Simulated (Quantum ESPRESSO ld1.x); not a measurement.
The numbers below are computed, except where a source is named.
Question: All-electron atom: Md87+ in [Ne] 3s2 3p2. Code: ld1.x of Quantum ESPRESSO 7.5. Model: Dirac Kohn-Sham, relativistic LDA (MacDonald-Vosko exchange, VWN5 correlation), spin-unpolarised, spherical densities, point nucleus; open shells fill j = l - 1/2 first. Some entries of the table are withheld. Estimate them.

| orbital | occ. | eigenvalue (eV) | <r> (bohr) |
|---|---|---|---|
| 1s1/2 | 2 | -153969.165 | 0.01183 |
| 2s1/2 | 2 | -36698.629 | 0.04832 |
| 2p1/2 | 2 | -35871.834 | (1) |
| 2p3/2 | 4 | -29675.250 | (2) |
| 3s1/2 | 2 | (3) | 0.1198 |
| 3p1/2 | 2 | (4) | (5) |
| 3p3/2 | 0 | (6) | (7) |

Answer: 
(1) 2p1/2 <r> (bohr): 0.03858
(2) 2p3/2 <r> (bohr): 0.04973
(3) 3s1/2 eigenvalue (eV): -14769.328
(4) 3p1/2 eigenvalue (eV): -14476.995
(5) 3p1/2 <r> (bohr): 0.1110
(6) 3p3/2 eigenvalue (eV): -12765.345
(7) 3p3/2 <r> (bohr): 0.1278

The run behind this took 0.64 s on one thread of Intel Xeon at 2.6 GHz. The host was shared with other jobs.
